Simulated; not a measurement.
Harmonic frequencies (cm⁻¹) at PBE0-D4/def2-TZVP from the program: 36, 54, 93, 184, 306, 453, 521, 586, 726, 733, 954, 955, 981, 1023, 2070, 2215, 2216, 2231.

Each molecule was computed in one conformer, which needn't be the lowest.

Q: Which molecule is it?
A. `[NH2][Ga]([NH2])[F]`
B. `[CH3][Ga]([Cl])[Cl]`
C. `[SiH3][O][GaH][Br]`
D. `[NH2][GaH][OH]`

A: C.

Wall times of runs on species here: PBE0-D4/def2-TZVP vibrational analysis (4 runs), 56 s to 2.5 min each. They ran on 2 to 4 threads of Arm Neoverse V1 or Intel Xeon Platinum 8259CL (where recorded). Some shared hosts; development build.
